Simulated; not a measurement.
Results of a calculation; reference values are marked as such.
Ionisation ladder of erbium, from Er XLV to Er LXVI. Each ion is in the ground configuration listed by NIST, and IE = E(next ion) - E(this ion). Code: a radial shooting solver on a logarithmic mesh with Libxc functionals. Model: Dirac Kohn-Sham, PBE, spin-unpolarised, spherical densities, finite nucleus; open shells fill j = l - 1/2 first; Fermi nuclear charge, rms radius 5.2516 fm.

species,configuration,E (hartree),"IE, Delta-SCF (eV)",-e(HOMO) (eV),HOMO,<r> HOMO (bohr),"IE, NIST (eV)",kind,error (eV)
Er XLV,[Ar] 3d6,-11592.3413,3623.6,3563.9,3d5/2,0.192,3624,theory,-0.4
Er XLVI,[Ar] 3d5,-11459.1777,3743.8,3683.4,3d5/2,0.190,3742,theory,+1.8
Er XLVII,[Ar] 3d4,-11321.5974,3917.5,3855.4,3d3/2,0.185,3916,theory,+1.5
Er XLVIII,[Ar] 3d3,-11177.6317,4042.6,3979.8,3d3/2,0.184,4038,theory,+4.6
Er XLIX,[Ar] 3d2,-11029.0682,4169.1,4105.6,3d3/2,0.182,4170,theory,-0.9
Er L,[Ar] 3d1,-10875.8571,4296.9,4232.8,3d3/2,0.181,4294,theory,+2.9
Er LI,[Ar],-10717.9499,4647.2,4591.7,3p3/2,0.208,4639,theory,+8.2
Er LII,[Ne] 3s2 3p5,-10547.1677,4758.7,4702.9,3p3/2,0.207,4748,theory,+10.7
Er LIII,[Ne] 3s2 3p4,-10372.2887,4870.6,4814.6,3p3/2,0.206,4866,theory,+4.6
Er LIV,[Ne] 3s2 3p3,-10193.2963,4982.9,4926.7,3p3/2,0.205,4978,theory,+4.9
Er LV,[Ne] 3s2 3p2,-10010.1786,5345.7,5286.3,3p1/2,0.193,5329,theory,+16.7
Er LVI,[Ne] 3s2 3p1,-9813.7283,5464.5,5405.1,3p1/2,0.192,5455,theory,+9.5
Er LVII,[Ne] 3s2,-9612.9134,5717.2,5662.3,3s1/2,0.203,5695,theory,+22.2
Er LVIII,[Ne] 3s1,-9402.8117,5827.2,5772.0,3s1/2,0.203,5815,theory,+12.2
Er LIX,[Ne],-9188.6656,12942.9,12791.2,2p3/2,0.0770,12918,theory,+24.9
Er LX,[He] 2s2 2p5,-8713.0225,13247.7,13095.0,2p3/2,0.0765,13217,theory,+30.7
Er LXI,[He] 2s2 2p4,-8226.1798,13554.1,13400.6,2p3/2,0.0760,13548,theory,+6.1
Er LXII,[He] 2s2 2p3,-7728.0747,13861.9,13707.8,2p3/2,0.0756,13855,theory,+6.9
Er LXIII,[He] 2s2 2p2,-7218.6594,15194.8,15024.9,2p1/2,0.0684,15146,theory,+48.8
Er LXIV,[He] 2s2 2p1,-6660.2616,15534.5,15364.7,2p1/2,0.0679,15511,theory,+23.5
Er LXV,[He] 2s2,-6089.3792,16026.8,15891.1,2s1/2,0.0819,15971,theory,+55.8
Er LXVI,[He] 2s1,-5500.4059,16291.1,16161.0,2s1/2,0.0816,16274.6,theory,+16.6

Reference values: NIST Atomic Spectra Database (exp. = measured, semi-emp. = semi-empirical, theory = theoretical value adopted there). The ionisation energy per charge of the ion left behind rises most, in proportion, at Er LIX ([Ne]), from 100.47 to 219.37 eV. Spin polarisation and multiplet splitting are left out, so open shells lie too high by an amount that depends on their filling.

Beside tabulated values, note that spin-unpolarised runs miss the spin-polarisation part of the exchange energy of open shells.

Cost: 23 timed runs behind this took 0.02 to 0.08 s of wall time each (median 0.05 s), on one thread (processor not recorded).
